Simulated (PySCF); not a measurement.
**Nuclear repulsion and electron count by hand**

System: hydrogen bromide (HBr), singlet, geometry from GFN2-xTB. Level: PySCF with CAMB3LYP/cc-pVDZ. Sums are taken with unrounded values, so a last digit can differ.

Coordinates (Å):

```
atom        x        y         z
----  -------  -------  --------
Br1   0.00000  0.00000  -0.03893
H2    0.00000  0.00000   1.36273
```

Work out the nuclear repulsion energy and the numbers of alpha and beta electrons.

In atomic units each pair adds Z_i Z_j / r_ij, with r in bohr (1 bohr = 0.529177 Å).
| pair | r (Å) | r (bohr) | Z_i Z_j | term (Eh) |
|---|---|---|---|---|
| Br1-H2 | 1.4017 | 2.6488 | 35 | 13.2138 |
The sum is 13.2138 Eh; PySCF gives 13.2138 Eh. The atomic numbers add up to 36, so at charge +0 there are 36 electrons; multiplicity 1 means 0 unpaired, so 18 alpha and 18 beta.
